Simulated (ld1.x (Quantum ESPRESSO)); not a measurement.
u(r) = r·R(r): atom against pseudo-atom (fermium (Fm))

Columns: radius, all-electron u(r) and pseudo u(r) of the 7s shell (level -5.88 eV) of fermium in the configuration [Xe] 4f14 5d10 5f11 6s2 6p6 6d1 7s1 7p1; BLYP, scalar-relativistic, PAW scheme, ld1.x (Quantum ESPRESSO) 7.5.

```tsv
r (bohr)	all-electron	pseudo
0.213	-0.1319	-0.2919
0.425	0.1777	-0.5028
0.638	0.0078	-0.5853
0.850	-0.2425	-0.5346
1.062	-0.2827	-0.3864
1.275	-0.1680	-0.1908
1.488	0.0070	0.0074
1.700	0.1823	0.1838
1.912	0.3319	0.3320
2.125	0.4477	0.4477
2.338	0.5292	0.5292
2.550	0.5805	0.5805
2.762	0.6072	0.6072
2.975	0.6146	0.6146
3.188	0.6071	0.6071
3.400	0.5890	0.5890
3.613	0.5631	0.5631
3.825	0.5324	0.5324
4.038	0.4985	0.4985
4.250	0.4633	0.4633
4.462	0.4277	0.4277
4.675	0.3925	0.3925
4.888	0.3585	0.3585
5.100	0.3262	0.3262
5.313	0.2955	0.2955
5.525	0.2670	0.2670
```

**Question.** How many radial nodes do the two functions have?

**Answer.** The all-electron 7s function has n − l − 1 = 6 (the table is too coarse to show those close to the nucleus); the pseudo-wave has 1, since 1 lower shell of the same l stays in the valence.

**Question.** At about which radius was the pseudo-wave matched?

**Answer.** 1.95 bohr, where the columns begin to agree (steps of 0.21 bohr).

**Question.** Is the pseudo-wave norm-conserving?

**Answer.** No, it belongs to a PAW set: the norm inside the radius is not constrained, and the difference is carried by the augmentation charge.

The run behind this needed 7.6 s of wall time on one thread (processor not recorded).
